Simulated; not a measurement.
Cartesian coordinates in Å:
```
C 2.139 -0.674 0.592
C 1.388 -1.061 -0.437
Si -0.199 -0.220 -0.910
O -1.526 -1.207 -0.710
Si -0.821 1.515 0.546
O -1.871 0.854 1.618
Cl -1.730 2.979 -0.595
H 1.855 0.158 1.231
H 3.074 -1.165 0.847
H 1.740 -1.903 -1.034
H -0.116 0.198 -2.339
H -1.774 -1.793 -1.427
H 0.217 2.209 1.340
H -2.375 0.110 1.276
```

Charge 0, multiplicity 1.

Q: List the r2SCAN/def2-TZVPP orbital energies in eV. (Estimate.)

A: Computed: Occupied: -2753.08, -1792.13, -1791.49, -516.16, -516.02, -273.65, -273.22, -254.48, -193.00, -192.88, -192.87, -142.43, -141.87, -97.34, -97.29, -97.25, -96.76, -96.72, -96.70, -26.72, -26.56, -21.21, -20.27, -15.50, -14.61, -14.15, -12.48, -11.80, -11.58, -10.49, -10.00, -9.94, -9.22, -9.04, -8.66, -8.10, -7.94, -7.75, -7.45, -6.74. Lowest empty: -1.76, -0.77, -0.53, 0.59, 1.20, 1.29, 1.96, 2.01.
